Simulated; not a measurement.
Basis-set extrapolation for C2H5BS, SMILES `BSC=C` (PBE0-D4/def2-TZVP geometry, frozen core). Multiplicity 1, RHF reference.

|  | def2-TZVPP | def2-QZVPP |
| --- | --- | --- |
| HF | -500.899030 | -500.914886 |
| MP2 correlation | -0.602551 | -0.645111 |
| CCSD(T) correlation | -0.677402 | not run |

Energies in hartree. Use E(X) = E(∞) + A·exp(−7.88·√X) for Hartree–Fock and E(X) = E(∞) + B·X^(−2.97) for correlation, with X = 3 and 4, and add CCSD(T) minus MP2 of the smaller set to the MP2 limit.

Question: What is the CCSD(T) energy at the basis-set limit?

Answer: HF limit: -500.914886 + (-0.015856) × 0.13774 = -500.91707. MP2 limit: -0.645111 + (-0.042560) × 0.74074 = -0.67664. Higher-order term: -0.677402 − (-0.602551) = -0.07485. Total: -501.66856 hartree, 57.8 kcal/mol below CCSD(T)/def2-TZVPP.

Wall-clock times of runs on this molecule (9 atoms): PBE0-D4/def2-TZVPP single point, 2.6 s; PBE0-D4/def2-TZVP vibrational analysis, 1.8 min. They ran on 2 threads of AMD EPYC 7B13. The hosts were shared, so the times are rough. The program was a development build.
